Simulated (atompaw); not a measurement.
# Reading a pseudo-wave (Np (Z = 93))

Columns: radius, all-electron u(r) and pseudo u(r) of the 7s shell (level -4.50 eV) of neptunium in the configuration [Xe] 4f14 5d10 5f3.5 6s2 6p6 6d1.5 7s2 7p0; PBE, scalar-relativistic, PAW (atompaw) scheme, atompaw 4.2.0.5.

```
r (bohr)  all-electron   pseudo
   0.115        0.0879  -0.0023
   0.231       -0.1237  -0.0040
   0.346       -0.0057  -0.0044
   0.462        0.1588  -0.0028
   0.577        0.1659   0.0013
   0.692        0.0584   0.0082
   0.808       -0.0812   0.0185
   0.923       -0.1951   0.0323
   1.038       -0.2625   0.0497
   1.154       -0.2820   0.0711
   1.269       -0.2612   0.0959
   1.385       -0.2104   0.1243
   1.500       -0.1409   0.1555
   1.615       -0.0610   0.1893
   1.731        0.0235   0.2254
   1.846        0.1063   0.2628
   1.962        0.1853   0.3011
   2.077        0.2574   0.3393
   2.192        0.3219   0.3767
   2.308        0.3789   0.4131
   2.423        0.4274   0.4470
   2.538        0.4682   0.4781
   2.654        0.5020   0.5062
   2.769        0.5288   0.5301
   2.885        0.5497   0.5499
   3.000        0.5649   0.5649
```

Task: How many radial nodes do the two functions have?

Result: The all-electron 7s function has n − l − 1 = 6 (the table is too coarse to show those close to the nucleus); the pseudo-wave has 1, since 1 lower shell of the same l stays in the valence.

Task: Is the pseudo-wave norm-conserving?

Result: No, it belongs to a PAW set: the norm inside the radius is not constrained, and the difference is carried by the augmentation charge.

Run time: the atompaw run behind this needed 26 s (wall time) on one thread (processor not recorded).
